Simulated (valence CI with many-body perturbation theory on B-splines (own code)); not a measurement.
Level structure of Fm60+

Method: configuration interaction combined with many-body perturbation theory (CI+MBPT): four valence electrons over a frozen Dirac-Fock core [Kr], a basis of 7 s, 7 p, 8 d, 6 f, 4 g, 1 h functions for each j, with the one-electron correlation potential Σ1, the two-electron term Σ2, the three-electron term Σ3, Breit, model QED; selected CI, second order for the rest, scaled by the run's own slope (own B-spline code, finite nucleus).

The last digits are not significant, and no measured levels were compared; by estimate large intervals hold to a few tenths of a per cent, small ones and those within an open d or f shell to about a per cent. Excitations out of the core, of the other parity, are not computed and may begin above about 210 eV (a cautious bound); beyond it only levels of the ground parity were kept, without lifetimes.

Levels 1 to 34 of 34, with energies above the lowest level, (4d3/2^4) J=0. "Leading %" is the weight of the configuration and term that name the level; weights of strongly mixed levels are sums over their largest components and can fall short. In the jj column 3d3/2^4 stands for four electrons in 3d with j = 3/2. Lifetimes count E1, E2, E3, M1 and M2 decay at the calculated energies, and are blank where another channel may lead or the interval is too uncertain; long ones can be off by a factor of two.

```tsv
No.	Configuration	Term	J	E (eV)	Leading %	Lifetime	Second component	Leading jj
1	4d4	3P	0	0.00	62		22 % 4d4 5D	4d3/2^4 (100 %)
2	4d4	5D	1	83.82	52	141 ns	47 % 4d4 3P	4d3/2^3 4d5/2 (100 %)
3	4d4	3F	4	91.39	27		27 % 4d4 1G	4d3/2^3 4d5/2 (100 %)
4	4d4	5D	2	93.60	23	60.3 μs	21 % 4d4 1D	4d3/2^3 4d5/2 (99 %)
5	4d4	3F	3	95.29	32		20 % 4d4 3G	4d3/2^3 4d5/2 (99 %)
6	4d4	5D	2	172.54	61	87.0 ns	15 % 4d4 3P	4d3/2^2 4d5/2^2 (99 %)
7	4d4	5D	0	172.97	68	67.2 ns	25 % 4d4 1S	4d3/2^2 4d5/2^2 (99 %)
8	4d4	3H	4	175.12	41	141 ns	31 % 4d4 5D	4d3/2^2 4d5/2^2 (100 %)
9	4d4	5D	3	175.99	47	142 ns	26 % 4d4 3G	4d3/2^2 4d5/2^2 (99 %)
10	4d4	3H	5	178.38	65	298 ns	35 % 4d4 3G	4d3/2^2 4d5/2^2 (100 %)
11	4d4	1I	6	180.54	57		43 % 4d4 3H	4d3/2^2 4d5/2^2 (100 %)
12	4d4	3D	1	181.52	47	162 ns	37 % 4d4 3P	4d3/2^2 4d5/2^2 (99 %)
13	4d4	3F	3	182.81	45	233 ns	24 % 4d4 3G	4d3/2^2 4d5/2^2 (99 %)
14	4d4	3G	4	183.87	50	748 ns	42 % 4d4 1G	4d3/2^2 4d5/2^2 (100 %)
15	4d4	3F	2	184.73	35	478 ns	29 % 4d4 3P	4d3/2^2 4d5/2^2 (99 %)
16	4d4	3F	2	192.19	55	149 ns	27 % 4d4 3P	4d3/2^2 4d5/2^2 (99 %)
17	4d4	3F	4	195.15	64	546 ns	31 % 4d4 1G	4d3/2^2 4d5/2^2 (99 %)
18	4d4	1D	2	203.18	54	3.11 μs	22 % 4d4 3P	4d3/2^2 4d5/2^2 (99 %)
19	4d4	1S	0	213.76	60		40 % 4d4 3P	4d3/2^2 4d5/2^2 (98 %)
20	4d4	5D	4	264.21	44		23 % 4d4 3H	4d3/2 4d5/2^3 (99 %)
21	4d4	5D	3	264.71	39		38 % 4d4 3F	4d3/2 4d5/2^3 (99 %)
22	4d4	3D	1	267.74	41		30 % 4d4 3P	4d3/2 4d5/2^3 (99 %)
23	4d4	3G	5	269.13	65		35 % 4d4 3H	4d3/2 4d5/2^3 (100 %)
24	4d4	3H	6	269.63	57		43 % 4d4 1I	4d3/2 4d5/2^3 (100 %)
25	4d4	3F	2	273.61	45		35 % 4d4 3P	4d3/2 4d5/2^3 (99 %)
26	4d4	3D	3	274.81	37		27 % 4d4 1F	4d3/2 4d5/2^3 (100 %)
27	4d4	1S	0	278.83	62		32 % 4d4 3P	4d3/2 4d5/2^3 (97 %)
28	4d4	3P	1	283.33	85		12 % 4d4 3D	4d3/2 4d5/2^3 (99 %)
29	4d4	3F	3	283.64	62		34 % 4d4 1F	4d3/2 4d5/2^3 (100 %)
30	4d4	1G	4	283.97	59		25 % 4d4 3F	4d3/2 4d5/2^3 (99 %)
31	4d4	1D	2	285.59	50		27 % 4d4 3P	4d3/2 4d5/2^3 (98 %)
32	4d4	3F	4	359.61	45		20 % 4d4 1G	4d5/2^4 (99 %)
33	4d4	3P	2	364.89	28		28 % 4d4 1D	4d5/2^4 (99 %)
34	4d4	3P	0	378.74	59		36 % 4d4 1S	4d5/2^4 (98 %)
```

The ionisation energy to 4d3 2D_3/2 of the next ion comes out as 3988.2 eV (NIST: 3986 ± 10 eV (theoretical)). All 34 levels together are meant to be complete up to 210.38 eV.

The calculation behind this took 69 s (wall time) on one thread of Intel Xeon at 2.3 GHz. The host was shared with other jobs, which can slow a run.
